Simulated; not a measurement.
Reactions of C2H8AlBO, SMILES `[BH2][AlH][CH2]OC`.

Calculated with an electronic-structure code (gas phase, PBE0-D4/def2-TZVP geometries, no zero-point term in ΔE). CCSD(T)/CBS adds triple-zeta CCSD(T) − MP2 to the extrapolated MP2 energy (def2 sets, frozen cores). This one scheme is used for every species. Functionals use def2-TZVPP. def2 core potentials past Kr. For Sn outer-core shells are correlated without core-valence functions, which leaves a few kJ/mol of doubt a bond. One conformer a species, not always the lowest. Close contacts that the SMILES don't draw, and that count in the energies: Cl···B 2.10 Å in `[BH2][SnH2][CH2]Cl`.

```
                                                                                 reaction  CCSD(T)/CBS(def2) (eV)
                               `[BH2][AlH][CH2]OC` + `C=C=N` → `BN=C=C` + `CO[CH2][AlH2]`                   -1.66
             `[BH2][AlH][CH2]OC` + `CN[SiH3]` → `[BH2][AlH][N](C)[SiH3]` + dimethyl ether                   -1.34
                             `[BH2][AlH][CH2]OC` + SiH₄ → `[BH2][AlH][CH2][SiH3]` + CH₃OH                       ?
                                       `[BH2][AlH][CH2]OC` + H₂S → `COCS` + `[BH2][AlH2]`                    0.13
`[BH2][AlH][CH2]OC` + `[SiH3][SnH2][CH2]Cl` → `CO[CH2][AlH][SiH3]` + `[BH2][SnH2][CH2]Cl`                   -0.11
```

(1) Fill in the missing values. (Estimate.)

Largest T1 diagnostic: 0.017, for `BN=C=C`.

Results:

(1) The calculation gave: `[BH2][AlH][CH2]OC` + SiH₄ → `[BH2][AlH][CH2][SiH3]` + CH₃OH: -1.22 eV.

Wall-clock times of runs on species here (3 to 14 atoms): PBE0-D4/def2-TZVPP single point (16 runs), 0.25 to 5.5 s each; PBE0-D4/def2-TZVP vibrational analysis (12 runs), 2.9 s to 3.5 min each. They ran on 2 to 4 threads of various AMD EPYC, Arm Neoverse and Intel Xeon processors (where recorded). Some hosts were shared with other jobs. The program was a development build.
